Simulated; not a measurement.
All-electron atom: At III in [Hg] 6p3. Method: Dirac Kohn-Sham, BLYP, spin-unpolarised, spherical densities, finite nucleus; open shells fill j = l - 1/2 first; Fermi nuclear charge, rms radius 5.5391 fm; computed with a radial shooting solver on a logarithmic mesh with Libxc functionals.

Unscreened Slater integrals over Kohn-Sham orbitals (cm^-1). Large and small components are both included.

\begin{tabular}{lr}
integral & value \\ \hline
F0(6p3/2,6p3/2) & 80534 \\
F2(6p3/2,6p3/2) & 43997 \\
F0(6p3/2,6p1/2) & 84714 \\
G2(6p3/2,6p1/2) & 44593 \\
F0(6p3/2,6s1/2) & 89511 \\
G1(6p3/2,6s1/2) & 53161 \\
F0(6p3/2,5d5/2) & 99003 \\
F2(6p3/2,5d5/2) & 31225 \\
G1(6p3/2,5d5/2) & 10540 \\
G3(6p3/2,5d5/2) & 9473.4 \\
F0(6p1/2,6p1/2) & 89933 \\
F0(6p1/2,6s1/2) & 96105 \\
G1(6p1/2,6s1/2) & 64829 \\
F0(6p1/2,5d5/2) & 108970 \\
G3(6p1/2,5d5/2) & 14241 \\
F0(6s1/2,6s1/2) & 104190 \\
F0(6s1/2,5d5/2) & 122760 \\
G2(6s1/2,5d5/2) & 24978 \\
F0(5d5/2,5d5/2) & 174090 \\
F2(5d5/2,5d5/2) & 91652 \\
F4(5d5/2,5d5/2) & 61659 \\
\end{tabular}

Time and hardware: the run behind this took 0.19 s of wall time on one thread (processor not recorded).
